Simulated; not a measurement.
A set of 12 reactions (carbene extrusion), with CCSD(T)/CBS values in kJ/mol:

```csv
reaction,ΔE
`FCI` → `FI` + `[CH2]` (triplet),491.0
`CC1SB1F` → `FB1CS1` + `[CH2]` (triplet),443.0
`C[SiH]1OB1O` → `[CH2]` (triplet) + `OB1O[SiH2]1`,484.3
`C[C@H]1[AlH][Si@@H]1C` → `C[SiH]1[CH2][AlH]1` + `[CH2]` (triplet),423.5
`C/C(Cl)=C/CF` → `C/C(Cl)=C/F` + `[CH2]` (triplet),446.4
`C[O][Ge]([CH3])([OH])[Cl]` → `[CH2]` (triplet) + `C[O][GeH]([OH])[Cl]`,490.7
`C/N=C(/O)F` → `[CH2]` (triplet) + `N=C(O)F`,405.8
`C[O][Sn][NH2]` → `[CH2]` (triplet) + `[NH2][Sn][OH]`,380.2
`CC#CC[SiH3]` → `CC#C[SiH3]` + `[CH2]` (triplet),409.5
`[CH3][Ga]([F])[SeH]` → `[CH2]` (triplet) + `[F][GaH][SeH]`,482.5
`C=CCF` → `C=CF` + `[CH2]` (triplet),432.8
`NB(O)CF` → `[CH]F` + `NBO`,395.3
```

Isolated molecules relaxed with PBE0-D4/def2-TZVP; ΔE leaves out vibrations. CCSD(T)/CBS is the MP2 limit (def2-TZVPP, def2-QZVPP) plus CCSD(T) − MP2 in def2-TZVPP, frozen cores. This one scheme is used for every species. Double bonds are as drawn, so ΔE can hold a change between cis and trans. Functionals use def2-TZVPP. B3LYP here is the variant with VWN-RPA as its local correlation; programs differ in this. Triplets are unrestricted, without spin–orbit coupling. Elements past krypton have def2 core potentials. For Ga, Ge, I, Se, Sn outer-core shells are correlated without core-valence functions, which leaves a few kJ/mol of doubt a bond. Scalar relativity is left out up to krypton. Each species was taken in one conformer, which may not be the lowest.

Task: Give the mean, mean absolute and largest difference (level minus CCSD(T)/CBS, kJ/mol) for: PBE-D4, r2SCAN-D4, PBE0-D4, B3LYP-D4, PBE, PBE0, HF/def2-TZVPP, MP2/def2-TZVPP, CCSD/def2-TZVPP, HF/def2-QZVPP, MP2/def2-QZVPP, SCS-MP2/def2-QZVPP, HF/CBS(def2), MP2/CBS(def2). (Best estimate.)

Result: the program gave:
| level | mean | mean absolute | largest |
| --- | --- | --- | --- |
| PBE-D4 | 6.6 | 6.6 | 15.0 |
| r2SCAN-D4 | -19.0 | 22.6 | -27.2 |
| PBE0-D4 | 0.0 | 5.4 | 24.4 |
| B3LYP-D4 | -6.8 | 6.9 | -12.2 |
| PBE | 0.4 | 3.8 | 8.6 |
| PBE0 | -5.4 | 8.5 | 18.9 |
| HF/def2-TZVPP | -138.3 | 138.3 | -157.2 |
| MP2/def2-TZVPP | 4.7 | 4.9 | 19.4 |
| CCSD/def2-TZVPP | -20.9 | 20.9 | -25.5 |
| HF/def2-QZVPP | -139.2 | 139.2 | -158.2 |
| MP2/def2-QZVPP | 10.4 | 10.4 | 22.8 |
| SCS-MP2/def2-QZVPP | 9.5 | 9.5 | 12.5 |
| HF/CBS(def2) | -139.3 | 139.3 | -158.3 |
| MP2/CBS(def2) | 15.1 | 15.1 | 25.9 |

The largest T1 diagnostic in the set is 0.018, for `[CH]F` (customary mark 0.02).

CCSD(T)/CBS is a level of theory with its own doubt, and the functionals carry their triple-zeta basis error, so these figures describe this set and don't rank the functionals.

Wall-clock times of runs on species here (2 to 14 atoms): PBE-D4/def2-TZVPP single point (26 runs), 0.5 to 5.5 s each on 2 to 4 threads, plus one NVIDIA H100 GPU for one of the runs; r2SCAN-D4/def2-TZVPP single point (26 runs), 0.91 to 14 s each on 2 to 4 threads, plus one NVIDIA H100 GPU for one of the runs; MP2/def2-QZVPP single point (19 runs), 3.4 to 48 s each on 2 to 4 threads, plus one NVIDIA H100 GPU for 2 of the runs; PBE0-D4/def2-TZVP vibrational analysis (21 runs), 1.9 s to 5.8 min each on 2 to 4 threads, plus one NVIDIA H100 GPU for one of the runs. They ran on various AMD EPYC, Arm Neoverse and Intel Xeon processors (where recorded). Some hosts and some GPUs were shared with other jobs. The program was a development build.
